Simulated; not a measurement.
Co(CCH)(CO)4 (C₆HCoO₄), relaxed as a triplet with UKS PBE-D4/def2-SVP, starting from the PBE-D4/def2-SVP geometry of the neutral singlet. Force threshold 0.03 eV/Å.

At PBE-D4/def2-SVP a singlet of charge 0 lies 1.77 eV below the triplet, each at its own geometry.

Start:

```xyz
12

Co    0.266   -0.457   -0.024
C    -0.687    1.181    0.062
C    -1.305    2.243    0.117
H    -1.848    3.177    0.166
C     1.160   -1.994   -0.105
O     1.740   -2.990   -0.158
C     0.725   -0.039    1.668
O     0.984    0.282    2.745
C     1.128    0.357   -1.381
O     1.643    0.929   -2.239
C    -1.368   -1.152   -0.329
O    -2.439   -1.537   -0.520
```

```csv
step,energy (eV),largest force component (eV/Å),SCF passes
1,-52013.3770,2.919,69
2,-52014.0039,2.031,42
3,-52014.4043,0.745,36
4,-52014.5668,0.623,36
5,-52014.6670,0.731,34
6,-52014.7499,0.678,34
7,-52014.7622,0.489,33
8,-52014.7845,0.356,27
9,-52014.7861,0.474,33
10 (rejected),-52014.7674,0.790,33
11,-52014.7972,0.167,31
13,-52014.8038,0.163,26
15,-52014.8087,0.078,26
17,-52014.8103,0.131,25
19,-52014.8110,0.169,25
21,-52014.8131,0.056,26
23 (rejected),-52014.8082,0.125,33
25,-52014.8151,0.045,27
27,-52014.8158,0.079,25
29 (rejected),-52014.8158,0.018,24
30,-52014.8159,0.005,26
```

Force components are those of the run's own axes.

End:

Cartesian coordinates in Å:
```
Co 0.220 -0.403 0.029
C -0.805 1.176 -0.282
C -1.490 2.197 -0.447
H -2.082 3.088 -0.618
C 1.063 -1.941 -0.541
O 1.553 -2.955 -0.794
C 0.814 -0.303 1.765
O 1.132 -0.193 2.867
C 1.680 0.764 -0.854
O 1.980 1.216 -1.875
C -1.470 -1.196 0.359
O -2.593 -1.450 0.392
```

By distances, no bond broke or formed. The bond that changes most is Co1–C9, from 1.80 to 2.07 Å (atoms count from 1).

The force fell under the threshold at step 26, but the optimiser went on. No frequencies were taken in this run, so the end may be a saddle point.

It took 62 s on 2 threads of AMD EPYC 7R13 on a shared host and a share (18 GiB) of an NVIDIA H100 80GB HBM3, peak host memory 0.88 GiB.
